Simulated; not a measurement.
Program: an electronic-structure code.

Input file:

```yaml
accuracy: low
crystal:
  lattice:
    - [11.518769, 0.0, 0.0]
    - [5.759385, 9.975547, 0.0]
    - [0.0, 0.0, 18.128765]
  atoms:
    - { symbol: H, position: [0.1111111, 0.1111111, 0.055161] }
    - { symbol: H, position: [0.4444444, 0.1111111, 0.055161] }
    - { symbol: H, position: [0.7777778, 0.1111111, 0.055161] }
    - { symbol: H, position: [0.1111111, 0.4444444, 0.055161] }
    - { symbol: H, position: [0.4444444, 0.4444444, 0.055161] }
    - { symbol: H, position: [0.7777778, 0.4444444, 0.055161] }
    - { symbol: H, position: [0.1111111, 0.7777778, 0.055161] }
    - { symbol: H, position: [0.4444444, 0.7777778, 0.055161] }
    - { symbol: H, position: [0.7777778, 0.7777778, 0.055161] }
    - { symbol: Si, position: [0.1111111, 0.1111111, 0.1379024] }
    - { symbol: Si, position: [0.4444444, 0.1111111, 0.1379024] }
    - { symbol: Si, position: [0.7777778, 0.1111111, 0.1379024] }
    - { symbol: Si, position: [0.1111111, 0.4444444, 0.1379024] }
    - { symbol: Si, position: [0.4444444, 0.4444444, 0.1379024] }
    - { symbol: Si, position: [0.7777778, 0.4444444, 0.1379024] }
    - { symbol: Si, position: [0.1111111, 0.7777778, 0.1379024] }
    - { symbol: Si, position: [0.4444444, 0.7777778, 0.1379024] }
    - { symbol: Si, position: [0.7777778, 0.7777778, 0.1379024] }
    - { symbol: Si, position: [-0.10422197, 0.23480163, 0.17639231] }
    - { symbol: Si, position: [0.22404928, 0.22439022, 0.17808667] }
    - { symbol: Si, position: [0.54824252, 0.23030684, 0.18055197] }
    - { symbol: Si, position: [-0.10905684, 0.5594038, 0.19307035] }
    - { symbol: Si, position: [0.20968193, 0.5690252, 0.17301242] }
    - { symbol: Si, position: [0.55519671, 0.55047329, 0.18364002] }
    - { symbol: Si, position: [-0.10906485, 0.8791733, 0.16479702] }
    - { symbol: Si, position: [0.22929261, 0.8774001, 0.19039775] }
    - { symbol: Si, position: [0.54735343, 0.90552534, 0.17325062] }
    - { symbol: Si, position: [-0.14034765, 0.23323708, 0.30024696] }
    - { symbol: Si, position: [0.22364068, 0.21022072, 0.31368746] }
    - { symbol: Si, position: [0.53796865, 0.23686249, 0.301075] }
    - { symbol: Si, position: [-0.10244232, 0.55203939, 0.32212449] }
    - { symbol: Si, position: [0.20053087, 0.58318429, 0.31793664] }
    - { symbol: Si, position: [0.5465724, 0.56018803, 0.32185953] }
    - { symbol: Si, position: [-0.12181339, 0.91464245, 0.28960045] }
    - { symbol: Si, position: [0.23424961, 0.89306493, 0.32270659] }
    - { symbol: Si, position: [0.54101314, 0.89241364, 0.30431232] }
    - { symbol: Si, position: [0.01043136, 0.00788465, 0.31610565] }
    - { symbol: Si, position: [0.33908258, 0.00248032, 0.37461088] }
    - { symbol: Si, position: [0.6604664, 0.00648776, 0.33945531] }
    - { symbol: Si, position: [-0.02590223, 0.34026355, 0.35326853] }
    - { symbol: Si, position: [0.29214554, 0.35186583, 0.33154994] }
    - { symbol: Si, position: [0.64071696, 0.33406644, 0.36511075] }
    - { symbol: Si, position: [-0.02578397, 0.71946169, 0.35645028] }
    - { symbol: Si, position: [0.33708439, 0.66704817, 0.36275978] }
    - { symbol: Si, position: [0.68021528, 0.65827685, 0.35476911] }
    - { symbol: F, position: [0.29827799, -0.01855454, 0.45832939] }
    - { symbol: F, position: [0.69546374, -0.02863195, 0.4277916] }
    - { symbol: F, position: [0.00397542, 0.31439534, 0.44595654] }
    - { symbol: F, position: [0.29063496, 0.35167536, 0.42228721] }
    - { symbol: F, position: [0.65086711, 0.30189914, 0.45490367] }
    - { symbol: F, position: [-0.00174725, 0.75742943, 0.4402774] }
    - { symbol: F, position: [0.39695645, 0.62313208, 0.4458961] }
    - { symbol: F, position: [0.64435734, 0.75092948, 0.43416677] }
    - { symbol: H, position: [0.77305346, 0.44667885, 0.45677707], spin: 1.0 }
    - { symbol: H, position: [0.77147512, 0.41890138, 0.42567799] }
magnetization:
  spin_polarized: true
basis:
  ecutwfc: 420.0
kpoints:
  mp_grid: { grid: [1, 1, 1] }
hamiltonian:
  xc: pbe
  dispersion: d3bj
  pseudopotentials: { kind: paw, paw: { folder: soft_1 } }
scf:
  occupations: { method: fermi_dirac, width: 0.05 }
  lower_state_search: "off"
  max_iter: 91
md:
  timestep: 0.5
  n_steps: 25
  ensemble: nvt_langevin
  initial_velocities: maxwell_boltzmann
  seed: 771216
  constraints:
    - { sites: [0, 1, 2, 3, 4, 5, 6, 7, 8, 9, 10, 11, 12, 13, 14, 15, 16, 17] }
```

Run as:

```bash
$ dft run input.yaml --threads 4 --pin off --max-ram 10240MiB --backend cpu --events-out ev --progress --plain --runs-dir out
```

What does the program answer?

The program refused the input.

```
Error: invalid value for `md.temperature`: is required — the nvt_* ensembles, npt_langevin and the maxwell_boltzmann velocity draw need a target temperature in K
```

The PBE-D3(BJ) dynamics run behind this (55 atoms in its input) lasted 0.03 s of wall time on 4 threads of Arm Neoverse V1. The host was shared, and the program was a development build.
